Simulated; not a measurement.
Species: the vanadium ion V4+. Configuration: [Ne] 3p6 3d1 4s2 (not the ground configuration).

Method: scalar-relativistic Kohn-Sham, PBE, spin-polarised, spherical densities, finite nucleus; open shells are filled with parallel spins first; Fermi nuclear charge, rms radius 3.6002 fm; computed with a radial shooting solver on a logarithmic mesh with Libxc functionals.

Energy parts (hartree):
part                       energy
total                  -938.82948
kinetic                 947.68706
electron-nucleus      -2183.82359
Hartree                 339.74755
exchange-correlation    -42.44050

Orbitals (lengths in bohr, moments of r in powers of bohr; r(max) is where P^2 peaks; r(90%) holds 90 % of the orbital's charge):
| orbital | occ. | eigenvalue (hartree) | r(max) | r(90%) |
|---|---|---|---|---|
| 1s down | 1 | -200.2695 | 0.04349 | 0.119 |
| 1s up | 1 | -200.2693 | 0.04349 | 0.119 |
| 2s up | 1 | -25.22820 | 0.2555 | 0.478 |
| 2s down | 1 | -25.20561 | 0.2554 | 0.477 |
| 2p up | 3 | -21.57635 | 0.2080 | 0.449 |
| 2p down | 3 | -21.55893 | 0.2079 | 0.449 |
| 3s up | 0 | -5.23681 | 0.7959 | 1.32 |
| 3s down | 0 | -5.17769 | 0.7965 | 1.32 |
| 3p up | 3 | -4.22766 | 0.8077 | 1.39 |
| 3p down | 3 | -4.17028 | 0.8085 | 1.40 |
| 3d up | 1 | -2.68266 | 0.7635 | 1.54 |
| 3d down | 0 | -2.62690 | 0.7659 | 1.56 |
| 4s up | 1 | -1.67702 | 1.997 | 3.06 |
| 4s down | 1 | -1.66479 | 2.010 | 3.08 |
| 4p up | 0 | -1.39666 | 2.165 | 3.36 |
| 4p down | 0 | -1.38693 | 2.179 | 3.38 |
| 4d up | 0 | -0.99150 | 2.532 | 4.02 |
| 4d down | 0 | -0.98444 | 2.552 | 4.05 |
| 4f up | 0 | -0.69101 | 2.708 | 4.65 |
| 4f down | 0 | -0.68693 | 2.740 | 4.69 |

The highest occupied level is 4s down at -45.301 eV. The configuration is held as typed, so some empty levels lie below it. Summed over all electrons, <r^2> = 18.22 bohr^2, which gives a Langevin (diamagnetic) susceptibility term of -14.4 x 10^-6 cm^3/mol. Spin moment in Bohr magnetons: 1. The electron density at the nucleus is 9859 e/bohr^3 (large components only).

Time and hardware: the calculation behind this needed 0.2 s of wall time on one thread (processor not recorded).
